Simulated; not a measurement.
Consider the formal exchange of groups at the Si–Sb bond: `C[SiH]([SiH3])[SbH2]` + `CF` → `C[SiH]([SiH3])CF` + `[SbH3]`.

Gas-phase electronic energies from the program, PBE0-D4/def2-TZVP geometries. CBS: MP2 limit from def2 TZ/QZ plus the TZ coupled-cluster correction, frozen cores. This one scheme is used for every species. def2 core potentials past Kr. For Sb outer-core shells are correlated without core-valence functions, which leaves a few kJ/mol of doubt a bond. Each species was taken in one conformer, which may not be the lowest.

| species | CCSD(T)/CBS(def2) energy (Eh) |
| --- | --- |
| `C[SiH]([SiH3])[SbH2]` | -861.64112 |
| `CF` | -139.63461 |
| `C[SiH]([SiH3])CF` | -759.46357 |
| `[SbH3]` | -241.78682 |

(1) Work out ΔE.

Largest T1 diagnostic among the species: 0.014.

Results:

(1) ΔE = (-759.46357) + (-241.78682) − (-861.64112) − (-139.63461) = 0.02534 Eh = +66.5 kJ/mol.

In def2-TZVPP, CCSD(T) changes the Hartree–Fock value by +4.8 kJ/mol (the triples alone add +1.8 kJ/mol) and MP2 changes it by +14.4 kJ/mol. The D4 term adds +5.9 kJ/mol with B3LYP and +3.3 kJ/mol with PBE0; it sums over pairs of atoms, weighted by their polarisabilities, and B3LYP, whose exchange is more repulsive, gets the larger term.

B3LYP here is the variant with VWN-RPA as its local correlation; programs differ in this.

Wall times of runs on species here (4 to 14 atoms): PBE0-D4/def2-TZVPP single point (4 runs), 0.35 to 8 s each; CCSD(T)/def2-TZVPP single point (4 runs), 1.5 s to 10 min each. They ran on 2 to 4 threads of AMD EPYC 9R45 or Arm Neoverse N1 (where recorded). Some hosts were shared, so the times are rough. The program was a development build.
